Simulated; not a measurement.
A set of 12 reactions (atomization), with CCSD(T)/CBS values in kJ/mol:

```json
{"reaction": "`FC[SiH2][SnH3]` → C• + F• + 7 H• + Si• + Sn•", "ΔE": "3285.4"}
{"reaction": "`c1ccc(Sc2ccccc2)cc1` → 12 C• + 10 H• + S•", "ΔE": "11149.9"}
{"reaction": "`C[Si](N)(F)Cl` → C• + Cl• + F• + 5 H• + N• + Si•", "ΔE": "3809.3"}
{"reaction": "`[SiH2]N[SiH2]Cl`• → Cl• + 5 H• + N• + 2 Si•", "ΔE": "2786.4"}
{"reaction": "`C1=C[SiH2]N1` → 2 C• + 5 H• + N• + Si•", "ΔE": "3406.4"}
{"reaction": "`[OH][GaH][NH][InH2]` → Ga• + 5 H• + In• + N• + O•", "ΔE": "2528.2"}
{"reaction": "`[SiH3]O[SiH2][SiH3]` → 8 H• + O• + 3 Si•", "ΔE": "3806.0"}
{"reaction": "`C[CH]1B[NH][SnH2]1` → B• + 2 C• + 8 H• + N• + Sn•", "ΔE": "4644.9"}
{"reaction": "`[CH3][InH][CH2]O` → 2 C• + 7 H• + In• + O•", "ΔE": "3629.9"}
{"reaction": "`CC(C)(C)[O][Ga]([Cl])[Cl]` → 4 C• + 2 Cl• + Ga• + 9 H• + O•", "ΔE": "6495.2"}
{"reaction": "`[CH3][InH]/[CH]=C\\F` → 3 C• + F• + 6 H• + In•", "ΔE": "3917.8"}
{"reaction": "`[SiH3][AlH][CH2]CCl` → Al• + 2 C• + Cl• + 8 H• + Si•", "ΔE": "4198.3"}
```

Calculated with an electronic-structure code (gas phase, PBE0-D4/def2-TZVP geometries, no zero-point term in ΔE). CBS: MP2 limit from def2 TZ/QZ plus the TZ coupled-cluster correction, frozen cores. This one scheme is used for every species, atoms too. Functionals use def2-TZVPP. B3LYP here is the variant with VWN-RPA as its local correlation; programs differ in this. Open shells (•) are unrestricted, without spin–orbit coupling. Spin–orbit coupling would lower the free atoms: a little for Al, B, C, Cl, F, O, S, Si; clearly for Ga; strongly for In, Sn. def2 core potentials past Kr. Bonds to Ga, In, Sn are less sure, by a few kJ/mol each and by 10 to 20 or more in all where they break to atoms, as the def2 sets lack core-valence functions. Scalar relativity is left out up to krypton. Each species was taken in one conformer, which may not be the lowest.

Task: Give the mean, mean absolute and largest difference (level minus CCSD(T)/CBS, kJ/mol) for: r2SCAN-D4, PBE0-D4, B3LYP-D4, ωB97M-V, PBE, r2SCAN, PBE0, HF/def2-TZVPP, MP2/def2-TZVPP, CCSD/def2-TZVPP, CCSD(T)/def2-TZVPP, SCS-MP2/def2-QZVPP, MP2/CBS(def2), CCSD/CBS(def2). (Best estimate.)

Result: Computed: 
```tsv
level	mean	mean absolute	largest
r2SCAN-D4	8.4	24.7	149.0
PBE0-D4	4.2	50.3	267.8
B3LYP-D4	-13.6	26.4	67.9
ωB97M-V	6.1	15.9	75.6
PBE	41.2	73.7	419.4
r2SCAN	0.8	23.2	126.6
PBE0	-21.2	55.5	197.9
HF/def2-TZVPP	-1206.9	1206.9	-2922.8
MP2/def2-TZVPP	-49.4	65.5	-112.7
CCSD/def2-TZVPP	-183.1	183.1	-501.6
CCSD(T)/def2-TZVPP	-113.9	113.9	-268.2
SCS-MP2/def2-QZVPP	4.8	16.9	69.3
MP2/CBS(def2)	64.5	70.1	364.4
CCSD/CBS(def2)	-69.2	69.2	-233.4
```

The largest T1 diagnostic in the set is 0.018, for Al• (customary mark 0.045).

CCSD(T)/CBS is a level of theory with its own doubt, and the functionals carry their triple-zeta basis error, so these figures describe this set and don't rank the functionals.

Wall-clock times of runs on species here (9 to 23 atoms): PBE0-D4/def2-TZVPP single point (12 runs), 2.5 to 9 s each on 2 to 4 threads, plus one NVIDIA H100 GPU for 3 of the runs; B3LYP-D4/def2-TZVPP single point (12 runs), 3 to 13 s each on 2 to 4 threads, plus one NVIDIA H100 GPU for 3 of the runs; B97M-V/def2-TZVPP single point (7 runs), 4.9 to 16 s each on 2 to 4 threads, plus one NVIDIA H100 GPU for one of the runs; MP2/def2-QZVPP single point (12 runs), 9.5 to 37 s each on 2 to 4 threads, plus one NVIDIA H100 GPU for 3 of the runs; PBE0-D4/def2-TZVP relaxation (12 runs), 21 s to 3.1 min each on 2 to 4 threads, plus one NVIDIA H100 GPU for 3 of the runs; PBE0-D4/def2-TZVP vibrational analysis (6 runs), 84 s to 3.4 min each on 2 to 4 threads. They ran on various AMD EPYC, Arm Neoverse and Intel Xeon processors (where recorded). Some hosts and some GPUs were shared with other jobs. The program was a development build.
